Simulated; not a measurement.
Compare A (`CC(F)C1=C[SiH2]1`) with its isomer B (`C=C[SiH](F)C=C`).

Program: an electronic-structure code. Geometries: PBE0-D4/def2-TZVP. ΔE: electronic, gas phase. CCSD(T)/CBS is the MP2 limit (def2-TZVPP, def2-QZVPP) plus CCSD(T) − MP2 in def2-TZVPP, frozen cores. Functionals use def2-TZVPP. B3LYP here is the variant with VWN-RPA as its local correlation; programs differ in this. One conformer a species, not always the lowest.

**Question.** Which is lower in electronic energy at CCSD(T)/CBS, and by how much? (An estimate is asked.)

**Answer.** The program gave: B, by 278.8 kJ/mol.

**Question.** Give E(B) − E(A) in kJ/mol with ωB97M-V, PBE0-D4, MP2/def2-TZVPP, PBE-D4, r2SCAN-D4, B3LYP-D4, CCSD(T)/def2-TZVPP. (An estimate is asked.)

**Answer.** The program gave: ωB97M-V -264.5, PBE0-D4 -246.6, MP2/def2-TZVPP -270.9, PBE-D4 -243.9, r2SCAN-D4 -257.3, B3LYP-D4 -276.8, CCSD(T)/def2-TZVPP -275.0. None reverses the order clearly.

Largest T1 diagnostic: 0.012.

In def2-TZVPP, CCSD(T) changes the Hartree–Fock value by +22.6 kJ/mol (the triples alone add +2.7 kJ/mol) and MP2 changes it by +26.8 kJ/mol.

Wall times of runs on species here (13 atoms): PBE-D4/def2-TZVPP single point (2 runs), 2.6 to 2.8 s each; CCSD(T)/def2-TZVPP single point (2 runs), 8.1 to 13 min each. They ran on 4 threads of Arm Neoverse V2 or Intel Xeon Platinum 8488C. The hosts were shared, so the times are rough. The program was a development build.
